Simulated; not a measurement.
Coulomb parameter of the 5f shell of neutral curium in the model configuration [Rn] 5f6 6d2 7s2, as a second difference U = [E(n + 0.25) + E(n - 0.25) - 2 E(n)] / (0.25)^2 with all orbitals relaxed. "Bare": the charge of the atom changes with n. "Screened": the 6d shell takes up the change at fixed total charge, which measures U(5f,5f) + U(6d,6d) - 2 U(5f,6d). Calculated with a radial shooting solver on a logarithmic mesh with Libxc functionals: scalar-relativistic Kohn-Sham, SCAN, spin-unpolarised, spherical densities, finite nucleus; meta-GGA in the generalised Kohn-Sham scheme; Fermi nuclear charge, rms radius 5.8153 fm. Estimate both.

Answer. U(bare) = 11.001 eV, U(screened by 6d) = 2.963 eV, against the Slater integral F0(5f,5f) = 21.037 eV with frozen orbitals. The step up makes a negative ion, whose loosely bound charge lowers the bare value.

Cost: 5 timed runs behind this needed 0.12 to 0.13 s of wall time each (median 0.12 s), on one thread (processor not recorded).
